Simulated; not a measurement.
All-electron atom: Cm0.25- in [Rn] 5f6.25 6d1 7s2 7p1 (fractional occupations, a model configuration). Calculated with a radial shooting solver on a logarithmic mesh with Libxc functionals: scalar-relativistic Kohn-Sham, r2SCAN, spin-unpolarised, spherical densities, finite nucleus; meta-GGA in the generalised Kohn-Sham scheme; Fermi nuclear charge, rms radius 5.8153 fm.

Unscreened Slater integrals over Kohn-Sham orbitals (eV).

\begin{tabular}{lr}
integral & value \\ \hline
F0(7p,7p) & 4.5119 \\
F2(7p,7p) & 2.3984 \\
F0(7p,6d) & 5.5057 \\
F2(7p,6d) & 1.9869 \\
G1(7p,6d) & 1.3900 \\
G3(7p,6d) & 0.97146 \\
F0(7p,7s) & 5.2334 \\
G1(7p,7s) & 2.7992 \\
F0(7p,5f) & 5.9192 \\
F2(7p,5f) & 0.79110 \\
G2(7p,5f) & 0.18438 \\
G4(7p,5f) & 0.16430 \\
F0(6d,6d) & 8.8258 \\
F2(6d,6d) & 4.4802 \\
F4(6d,6d) & 2.9212 \\
F0(6d,7s) & 7.3738 \\
G2(6d,7s) & 2.7771 \\
F0(6d,5f) & 11.263 \\
F2(6d,5f) & 3.4548 \\
F4(6d,5f) & 1.7948 \\
G1(6d,5f) & 1.8799 \\
G3(6d,5f) & 1.4173 \\
G5(6d,5f) & 1.0702 \\
F0(7s,7s) & 6.6300 \\
F0(7s,5f) & 8.4564 \\
G3(7s,5f) & 0.43720 \\
F0(5f,5f) & 20.974 \\
F2(5f,5f) & 10.392 \\
F4(5f,5f) & 6.7737 \\
F6(5f,5f) & 4.9687 \\
\end{tabular}

Derived for the open shells (J is the average intra-shell exchange parameter used in DFT+U). 5f: F4/F2 = 0.652, F6/F2 = 0.478, J = (286 F2 + 195 F4 + 250 F6)/6435 = 0.8602 eV. 6d: Racah B = F2/49 - 5 F4/441 = 0.05831 eV, C = 35 F4/441 = 0.2318 eV, C/B = 3.98, F4/F2 = 0.652, J = (F2 + F4)/14 = 0.5287 eV. 7p: J = F2/5 = 0.4797 eV.

Run time: the run behind this needed 0.18 s of wall time on one thread (processor not recorded).
